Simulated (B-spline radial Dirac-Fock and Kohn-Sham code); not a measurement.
## No⁶⁺: photoemission with 2270 eV photons

System: No⁶⁺ in the configuration [Rn] 5f10.

The computed values come from a radial B-spline solver: independent-particle photoionisation in a Dirac-Hartree-Slater potential with a Latter tail, all multipoles, thresholds from Dirac-Fock ΔSCF. The asymmetry parameter β is from the dipole term alone. Kinetic energies are from the vacuum level. Open shells are spread statistically over j, without multiplet splitting.

The last column is dσ/dΩ = σ/(4π) · [1 + β P₂(cos θ)] at θ = 90° from the polarisation vector of linearly polarised light.

| subshell | electrons | binding (eV) | kinetic (eV) | σ (kb) | β | dσ/dΩ (kb/sr) |
| --- | --- | --- | --- | --- | --- | --- |
| N1 (4s) | 2 | 2207.2 | 62.80 | 16.1 | 1.04 | 0.616 |
| N2 (4p1/2) | 2 | 1999.1 | 270.9 | 12.9 | 0.26 | 0.894 |
| N3 (4p3/2) | 4 | 1577.4 | 692.6 | 73.8 | 0.81 | 3.49 |
| N4 (4d3/2) | 4 | 1252.5 | 1017.5 | 106 | 0.70 | 5.47 |
| N5 (4d5/2) | 6 | 1178.5 | 1091.5 | 157 | 1.06 | 5.90 |
| N6 (4f5/2) | 6 | 749.0 | 1521.0 | 163 | 0.98 | 6.63 |
| N7 (4f7/2) | 8 | 728.9 | 1541.1 | 205 | 0.99 | 8.20 |
| O1 (5s) | 2 | 596.2 | 1673.8 | 6.44 | 1.36 | 0.163 |
| O2 (5p1/2) | 2 | 507.5 | 1762.5 | 5.82 | 1.34 | 0.152 |
| O3 (5p3/2) | 4 | 397.5 | 1872.5 | 22.1 | 1.28 | 0.634 |
| O4 (5d3/2) | 4 | 265.3 | 2004.7 | 24.5 | 1.11 | 0.867 |
| O5 (5d5/2) | 6 | 248.6 | 2021.4 | 35.1 | 1.36 | 0.897 |
| O6 (5f5/2) | 4.29 | 101.1 | 2168.9 | 14.7 | 1.13 | 0.511 |
| O7 (5f7/2) | 5.71 | 98.29 | 2171.7 | 18.3 | 1.12 | 0.637 |
| P1 (6s) | 2 | 157.6 | 2112.4 | 1.58 | 1.41 | 0.0368 |
| P2 (6p1/2) | 2 | 125.8 | 2144.2 | 1.31 | 1.45 | 0.0290 |
| P3 (6p3/2) | 4 | 103.3 | 2166.7 | 4.40 | 1.34 | 0.115 |

Branching ratios of the spin-orbit partners (statistical value in brackets): 4p 5.71 (2.00), 4d 1.49 (1.50), 4f 1.26 (1.33), 5p 3.80 (2.00), 5d 1.44 (1.50), 5f 1.24 (1.33), 6p 3.35 (2.00).

Run: 12 s of CPU time on 1 thread of Intel(R) Xeon(R) Platinum 8375C CPU @ 2.90GHz (shared host), peak memory 0.45 GiB.
